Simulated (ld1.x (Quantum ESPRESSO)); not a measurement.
**Pseudopotential generation for Bk: PAW, PBEsol, scalar-relativistic.**

ld1.x (Quantum ESPRESSO) 7.5 was run on this input:

```
&input
   title='Bk', zed=97., rel=1, dft='PBESOL', iswitch=3,
   config='[Rn] 5f9 6d0 7s1 7p0',
   nld=4, rlderiv=3.25, eminld=-6.0, emaxld=5.0, deld=0.02
 /
 &inputp
   pseudotype=3, lpaw=.true., tm=.true., lloc=-2, rcloc=2.90,
   nlcc=.true., new_core_ps=.true., rcore=0.55,
   which_augfun='PSQ', rmatch_augfun=0.85,
   file_pseudopw='Bk.UPF', file_wfcaegen='ae.wfc', file_wfcncgen='nc.wfc', file_beta='beta', file_chi='chi', file_wfcusgen='us.wfc'
 /
8
6S  1  0   2.00   0.00  2.10  2.20  0.0
7S  2  0   1.00   0.00  2.10  2.20  0.0
6P  2  1   6.00   0.00  2.15  2.50  0.0
7P  3  1   0.00   0.00  2.15  2.50  0.0
6D  3  2   0.00   0.00  2.60  3.00  0.0
6D  3  2   0.00   0.90  2.60  3.00  0.0
5F  4  3   9.00   0.00  0.90  1.10  0.0
5F  4  3   0.00   0.05  0.90  1.10  0.0
 &test
   configts(1)='5f9 6s2 6p6 6d0 7s1 7p0'
 /
```

Command:

```bash
ld1.x < Bk.in > Bk.out
```

Output (shortened: banner, matrices, multipoles, cross overlaps and the repeated all-electron block are left out):

```
Program LD1 v.7.5
     --------------------------- All-electron run ----------------------------

     Bk
     scalar relativistic calculation

     atomic number is 97.00
     dft =PBESOL   lsd =0 sic =0 latt =0  beta=0.20 tr2=1.0E-14
     Exchange-correlation= PBESOL
                           (   1   4  10   8   0   0   0)
     mesh =1295 r(mesh) =  99.51307 a.u. xmin = -7.00 dx = 0.01250
     1 Ry =  13.60569312 eV, c = 137.03599908

     n l     nl                  e(Ry)          e(Ha)          e(eV)
     1 0     1S 1( 2.00)     -9726.5671     -4863.2836   -132336.6875
     2 0     2S 1( 2.00)     -1856.7388      -928.3694    -25262.2190
     2 1     2P 1( 6.00)     -1509.8520      -754.9260    -20542.5833
     3 0     3S 1( 2.00)      -476.9512      -238.4756     -6489.2523
     3 1     3P 1( 6.00)      -381.9649      -190.9824     -5196.8970
     4 0     4S 1( 2.00)      -125.5078       -62.7539     -1707.6204
     4 1     4P 1( 6.00)       -94.5837       -47.2918     -1286.8766
     3 2     3D 1(10.00)      -306.7715      -153.3857     -4173.8387
     5 0     5S 1( 2.00)       -28.8261       -14.4131      -392.1997
     5 1     5P 1( 6.00)       -19.0183        -9.5091      -258.7569
     4 2     4D 1(10.00)       -65.9789       -32.9894      -897.6884
     6 0     6S 1( 2.00)        -4.4917        -2.2459       -61.1133
     5 2     5D 1(10.00)        -9.3960        -4.6980      -127.8384
     4 3     4F 1(14.00)       -36.4946       -18.2473      -496.5348
     6 1     6P 1( 6.00)        -2.2311        -1.1155       -30.3555
     5 3     5F 1( 9.00)        -0.7444        -0.3722       -10.1274
     6 2     6D 1( 0.00)        -0.4824        -0.2412        -6.5636
     7 0     7S 1( 1.00)        -0.6792        -0.3396        -9.2414
     7 1     7P 1( 0.00)        -0.3704        -0.1852        -5.0389

     final scf error:  1.0E-14 reached in  36 iterations

     Etot =  -64139.261802 Ry,  -32069.630901 Ha, -872659.113209 eV

     Ekin =   77466.610778 Ry,   38733.305389 Ha, 1053986.933521 eV
     Encl = -164221.795488 Ry,  -82110.897744 Ha,-2234351.353515 eV
     Eh   =   23641.045753 Ry,   11820.522876 Ha,  321652.813619 eV
     Exc  =   -1025.122844 Ry,    -512.561422 Ha,  -13947.506834 eV

     normalization and overlap integrals

     s(1S/1S) =  1.000000  <r> =   0.0126  <r2> =    0.0002  r(max) =   0.0074
     s(2S/2S) =  1.000000  <r> =   0.0528  <r2> =    0.0033  r(max) =   0.0445
     s(2P/2P) =  1.000000  <r> =   0.0500  <r2> =    0.0031  r(max) =   0.0388
     s(3S/3S) =  1.000000  <r> =   0.1363  <r2> =    0.0213  r(max) =   0.1256
     s(3P/3P) =  1.000000  <r> =   0.1420  <r2> =    0.0234  r(max) =   0.1304
     s(4S/4S) =  1.000000  <r> =   0.2936  <r2> =    0.0973  r(max) =   0.2795
     s(4P/4P) =  1.000000  <r> =   0.3189  <r2> =    0.1154  r(max) =   0.3013
     s(3D/3D) =  1.000000  <r> =   0.1295  <r2> =    0.0196  r(max) =   0.1068
     s(5S/5S) =  1.000000  <r> =   0.6005  <r2> =    0.4030  r(max) =   0.5699
     s(5P/5P) =  1.000000  <r> =   0.6797  <r2> =    0.5184  r(max) =   0.6378
     s(4D/4D) =  1.000000  <r> =   0.3299  <r2> =    0.1251  r(max) =   0.3051
     s(6S/6S) =  1.000000  <r> =   1.3277  <r2> =    1.9713  r(max) =   1.2066
     s(5D/5D) =  1.000000  <r> =   0.7894  <r2> =    0.7078  r(max) =   0.7138
     s(4F/4F) =  1.000000  <r> =   0.3215  <r2> =    0.1203  r(max) =   0.2626
     s(6P/6P) =  1.000000  <r> =   1.6812  <r2> =    3.1908  r(max) =   1.4737
     s(5F/5F) =  1.000000  <r> =   1.2372  <r2> =    1.9242  r(max) =   0.8939
     s(6D/6D) =  1.000000  <r> =   3.0216  <r2> =   10.8325  r(max) =   2.2825
     s(7S/7S) =  1.000000  <r> =   3.6049  <r2> =   14.5963  r(max) =   3.1591
     s(7P/7P) =  1.000000  <r> =   5.0278  <r2> =   28.4180  r(max) =   4.3723

     ------------------------ End of All-electron run ------------------------

     --------------------- Generating PAW atomic setup --------------------

      Generating local potential from pseudized AE potential:
      Matching radius rcloc =   2.9000
      Enforcing V''(0)=0 (lloc=-2)

      Local pseudo, rcloc= 2.931 Estimated cut-off energy=     3.78 Ry

      Computing core charge for nlcc:

       r > 0.56 : true rho core
      Core charge pseudized with two Bessel functions
      Integrated core pseudo-charge :  35.22
      Wfc-us  6S rcutus= 2.226  Estimated cut-off energy=    11.38 Ry
      Wfc-us  7S rcutus= 2.226  Estimated cut-off energy=    22.97 Ry
      Wfc-us  6P rcutus= 2.523  Estimated cut-off energy=    13.36 Ry
      Wfc-us  7P rcutus= 2.523  Estimated cut-off energy=    24.40 Ry
      Wfc-us  6D rcutus= 3.005  Estimated cut-off energy=    12.61 Ry
      Wfc-us  6D rcutus= 3.005  Estimated cut-off energy=    21.65 Ry
      Wfc-us  5F rcutus= 1.105  Estimated cut-off energy=   126.85 Ry
      Wfc-us  5F rcutus= 1.105  Estimated cut-off energy=   129.05 Ry

     Required augmentation: PSQ   radius:    0.850000

     Q pseudized with Bessel functions
     Expected ecutrho=     961.9644 due to l1=  3   l2=  3

     Estimated PAW energy =-1211.067104 Ryd

     ------------------- End of pseudopotential generation -------------------

     Computing logarithmic derivative in   3.25945
     Computing logarithmic derivative in   3.25945
     Computing the partial wave expansion
     R is outside the sphere for l=    0 j= 0.00
     R is outside the sphere for l=    0 j= 0.00
     R is outside the sphere for l=    1 j= 0.00
     R is outside the sphere for l=    1 j= 0.00
     R is outside the sphere for l=    2 j= 0.00
     R is outside the sphere for l=    2 j= 0.00
     R is outside the sphere for l=    3 j= 0.00
     R is outside the sphere for l=    3 j= 0.00

     ---------------------- Testing the pseudopotential ----------------------

     Bk
     scalar relativistic calculation

     atomic number is 97.00   valence charge is 19.00
     dft = SLA  PW   PSX  PSC   lsd =0 sic =0 latt =0  beta=0.20 tr2=1.0E-14
     mesh =1295 r(mesh) =  99.51307 xmin = -7.00 dx = 0.01250

     n l     nl             e AE (Ry)        e PS (Ry)    De AE-PS (Ry)
     4 3     5F   1( 9.00)       -0.74435       -0.74433       -0.00003
     1 0     6S   1( 2.00)       -4.49175       -4.49172       -0.00002
     2 1     6P   1( 6.00)       -2.23109       -2.23107       -0.00002
     3 2     6D   1( 0.00)       -0.48242       -0.48241       -0.00001
     2 0     7S   1( 1.00)       -0.67923       -0.67922       -0.00001
     3 1     7P   1( 0.00)       -0.37036       -0.37035       -0.00000

     eps = 9.5E-15  iter =  4

     Etot =  -64139.261802 Ry,  -32069.630901 Ha, -872659.113209 eV
     Etotps = -1211.067102 Ry,    -605.533551 Ha,  -16477.407343 eV

     Ekin =     451.504057 Ry,     225.752028 Ha,    6143.025640 eV
     Encl =    -834.847598 Ry,    -417.423799 Ha,  -11358.680228 eV
     Ehrt =     197.399368 Ry,      98.699684 Ha,    2685.755220 eV
     Ecxc =   -1025.122928 Ry,    -512.561464 Ha,  -13947.507975 eV
     (Ecc =    -137.368897 Ry,     -68.684449 Ha,   -1868.999058 eV)

     ---------------------- End of pseudopotential test ----------------------
```

Generation and configuration tests took about 2.6 s on one core of a shared server CPU.
